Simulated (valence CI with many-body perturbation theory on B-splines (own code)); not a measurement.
# E1 line list for Fl CII

Level of theory: configuration interaction combined with many-body perturbation theory (CI+MBPT): three valence electrons over a frozen Dirac-Fock core [Ne], radial functions for each j: 11 s, 11 p, 10 d, 8 f, 5 g, 2 h, with the one-electron correlation potential Σ1 (screened to all orders), the two-electron term Σ2, the three-electron term Σ3, Breit, model QED; selected single and double excitations, second order for the rest, scaled by the run's own slope (own B-spline code, finite nucleus).

No measured spectrum was set against this ion. As an estimate, large intervals hold to a few tenths of a per cent, small ones and those within an open d or f shell to about a per cent. The start configuration was taken from a lighter ion of the sequence.

Lines 201 to 250 of 568 in falling wavelength, among levels below 12554 eV, chosen from the strongest by gf and those to the six lowest levels. Wavelengths and rates use the calculated energies. Electric multipoles are in the length gauge with retardation, E1 and E2 with the static RPA response of the core. Weak lines are less certain than strong ones. Lines between different terms over intervals too small for the method are left out, as are lines whose strength nearly cancels. The highest levels of a list are the least certain.

Levels are named by their leading jj configuration (3d3/2^4 stands for four electrons in 3d with j = 3/2), which in mixed levels can hold well under half, so a name can repeat and another be missing. Letters in brackets count levels of one name in rising energy.

| λ vac (nm) | Upper | Lower | A (s⁻¹) | S (a.u.) |
| --- | --- | --- | --- | --- |
| 0.3386 | (3p3/2^2 3d3/2) J=5/2 | (3s 3p3/2 3d3/2) J=3/2 [b] | 1.95e+14 | 2.24e-02 |
| 0.3384 | (3p1/2 3p3/2 3d3/2) J=5/2 [a] | (3s 3p1/2 3d3/2) J=5/2 | 2.67e+13 | 3.06e-03 |
| 0.3384 | (3p3/2^2 3d3/2) J=1/2 | (3s 3p3/2 3d3/2) J=3/2 [b] | 3.78e+13 | 1.45e-03 |
| 0.3383 | (3p3/2 3d3/2 3d5/2) J=7/2 [b] | (3s 3d3/2 3d5/2) J=9/2 | 3.07e+13 | 4.69e-03 |
| 0.3382 | (3p3/2 3d3/2 3d5/2) J=3/2 [b] | (3s 3d3/2 3d5/2) J=3/2 [b] | 4.92e+13 | 3.76e-03 |
| 0.3381 | (3p3/2^2 3d3/2) J=3/2 [b] | (3s 3p3/2 3d3/2) J=1/2 [b] | 1.98e+14 | 1.51e-02 |
| 0.3381 | (3p1/2 3d3/2^2) J=5/2 | (3p1/2^2 3d3/2) J=3/2 | 4.42e+13 | 5.05e-03 |
| 0.3380 | (3p3/2 3d3/2 3d5/2) J=3/2 [c] | (3s 3d3/2 3d5/2) J=1/2 | 1.01e+14 | 7.69e-03 |
| 0.3379 | (3p3/2 3d3/2 3d5/2) J=7/2 [a] | (3s 3d3/2 3d5/2) J=5/2 [a] | 9.75e+13 | 1.49e-02 |
| 0.3379 | (3p3/2^2 3d5/2) J=5/2 [a] | (3s 3p3/2 3d5/2) J=3/2 [b] | 1.47e+14 | 1.68e-02 |
| 0.3378 | (3p3/2 3d3/2^2) J=3/2 [b] | (3s 3d3/2^2) J=1/2 | 2.35e+14 | 1.78e-02 |
| 0.3377 | (3p3/2 3d3/2 3d5/2) J=7/2 [c] | (3s 3d3/2 3d5/2) J=5/2 [b] | 6.58e+13 | 1.00e-02 |
| 0.3376 | (3d3/2^2 3d5/2) J=5/2 [a] | (3p1/2 3d3/2 3d5/2) J=3/2 [b] | 1.77e+13 | 2.02e-03 |
| 0.3375 | (3p3/2 3d3/2 3d5/2) J=5/2 [c] | (3s 3d3/2 3d5/2) J=5/2 [b] | 4.16e+13 | 4.74e-03 |
| 0.3374 | (3p1/2 3p3/2^2) J=3/2 | (3s 3p1/2 3p3/2) J=3/2 [b] | 2.02e+13 | 1.53e-03 |
| 0.3371 | (3p1/2 3p3/2 3d5/2) J=5/2 [a] | (3s 3p1/2 3d5/2) J=7/2 | 1.34e+13 | 1.52e-03 |
| 0.3371 | (3s 3p3/2 3d3/2) J=3/2 [b] | (3s^2 3d3/2) J=3/2 | 7.71e+13 | 5.83e-03 |
| 0.3370 | (3p3/2 3d3/2 3d5/2) J=9/2 [b] | (3s 3d3/2 3d5/2) J=7/2 [b] | 1.64e+14 | 3.10e-02 |
| 0.3370 | (3p3/2 3d3/2 3d5/2) J=5/2 [a] | (3s 3d3/2 3d5/2) J=3/2 [a] | 5.54e+13 | 6.28e-03 |
| 0.3370 | (3p3/2 3d3/2^2) J=5/2 | (3p1/2 3p3/2 3d3/2) J=3/2 [c] | 1.99e+14 | 2.25e-02 |
| 0.3370 | (3p3/2^2 3d5/2) J=3/2 | (3s 3p3/2 3d5/2) J=5/2 [b] | 1.13e+14 | 8.53e-03 |
| 0.3370 | (3p1/2 3p3/2 3d5/2) J=5/2 [b] | (3s 3p1/2 3d5/2) J=3/2 | 3.66e+13 | 4.14e-03 |
| 0.3369 | (3p1/2 3p3/2 3d3/2) J=3/2 [a] | (3s 3p1/2 3d3/2) J=5/2 | 4.35e+13 | 3.28e-03 |
| 0.3368 | (3p3/2 3d3/2 3d5/2) J=1/2 [a] | (3s 3d3/2 3d5/2) J=3/2 [a] | 9.08e+13 | 3.42e-03 |
| 0.3368 | (3p3/2 3d3/2 3d5/2) J=5/2 [b] | (3s 3d3/2 3d5/2) J=3/2 [a] | 8.25e+13 | 9.33e-03 |
| 0.3368 | (3p3/2 3d3/2^2) J=1/2 | (3p1/2 3p3/2 3d3/2) J=3/2 [c] | 1.19e+14 | 4.50e-03 |
| 0.3367 | (3p3/2 3d3/2 3d5/2) J=5/2 [b] | (3s 3d3/2 3d5/2) J=7/2 [a] | 1.72e+13 | 1.95e-03 |
| 0.3367 | (3p3/2^2 3d5/2) J=3/2 | (3s 3p3/2 3d5/2) J=3/2 [b] | 1.07e+14 | 8.07e-03 |
| 0.3367 | (3p3/2^2 3d5/2) J=7/2 | (3s 3p3/2 3d5/2) J=7/2 [a] | 9.39e+13 | 1.41e-02 |
| 0.3367 | (3p3/2 3d3/2 3d5/2) J=3/2 [c] | (3s 3d3/2 3d5/2) J=3/2 [b] | 9.60e+13 | 7.23e-03 |
| 0.3366 | (3p3/2^2 3d5/2) J=9/2 | (3s 3p3/2 3d5/2) J=7/2 [a] | 1.92e+13 | 3.61e-03 |
| 0.3366 | (3d3/2^2 3d5/2) J=3/2 | (3p1/2 3d3/2 3d5/2) J=3/2 [b] | 9.25e+13 | 6.97e-03 |
| 0.3366 | (3p1/2 3p3/2 3d5/2) J=5/2 [b] | (3s 3p1/2 3d5/2) J=5/2 [b] | 1.77e+13 | 2.00e-03 |
| 0.3366 | (3s 3p3/2 3d3/2) J=5/2 [a] | (3s 3p1/2 3p3/2) J=5/2 | 1.05e+13 | 1.19e-03 |
| 0.3366 | (3p3/2^2 3d3/2) J=3/2 [b] | (3s 3p3/2 3d3/2) J=5/2 [c] | 1.50e+14 | 1.13e-02 |
| 0.3366 | (3p3/2 3d3/2 3d5/2) J=1/2 [b] | (3s 3d3/2 3d5/2) J=1/2 | 2.12e+14 | 7.99e-03 |
| 0.3365 | (3p1/2 3p3/2 3d5/2) J=7/2 [a] | (3s 3p1/2 3d5/2) J=5/2 [a] | 1.11e+14 | 1.67e-02 |
| 0.3365 | (3p3/2^3) J=3/2 | (3s 3p3/2^2) J=3/2 | 3.58e+14 | 2.69e-02 |
| 0.3364 | (3s 3p1/2 3p3/2) J=3/2 [b] | (3s^2 3p1/2) J=1/2 | 3.73e+13 | 2.80e-03 |
| 0.3364 | (3p3/2 3d3/2 3d5/2) J=7/2 [c] | (3s 3d3/2 3d5/2) J=9/2 | 1.75e+13 | 2.63e-03 |
| 0.3364 | (3p3/2^2 3d5/2) J=5/2 [b] | (3s 3p3/2 3d5/2) J=5/2 [b] | 2.30e+14 | 2.60e-02 |
| 0.3364 | (3s 3p3/2 3d5/2) J=7/2 [b] | (3s^2 3d5/2) J=5/2 | 2.30e+14 | 3.46e-02 |
| 0.3361 | (3p3/2 3d3/2 3d5/2) J=3/2 [a] | (3p1/2 3p3/2 3d5/2) J=3/2 [b] | 3.49e+13 | 2.62e-03 |
| 0.3361 | (3p1/2 3p3/2 3d3/2) J=1/2 [b] | (3s 3p1/2 3d3/2) J=1/2 | 3.79e+13 | 1.42e-03 |
| 0.3361 | (3p3/2^2 3d5/2) J=5/2 [b] | (3s 3p3/2 3d5/2) J=3/2 [b] | 1.39e+13 | 1.57e-03 |
| 0.3360 | (3p3/2 3d3/2 3d5/2) J=9/2 [a] | (3p1/2 3p3/2 3d5/2) J=7/2 [b] | 8.88e+13 | 1.66e-02 |
| 0.3360 | (3p3/2 3d3/2 3d5/2) J=5/2 [d] | (3s 3d3/2 3d5/2) J=3/2 [b] | 6.20e+13 | 6.96e-03 |
| 0.3359 | (3p3/2 3d3/2 3d5/2) J=5/2 [a] | (3s 3d3/2 3d5/2) J=5/2 [a] | 1.33e+13 | 1.49e-03 |
| 0.3358 | (3d3/2^2 3d5/2) J=5/2 [a] | (3p1/2 3d3/2 3d5/2) J=5/2 [b] | 1.18e+14 | 1.32e-02 |
| 0.3358 | (3p3/2 3d3/2 3d5/2) J=9/2 [b] | (3s 3d3/2 3d5/2) J=9/2 | 7.61e+13 | 1.42e-02 |

Cost: the run behind this needed 77 s of wall time on one thread of Arm Neoverse V1. The host was shared with other jobs.
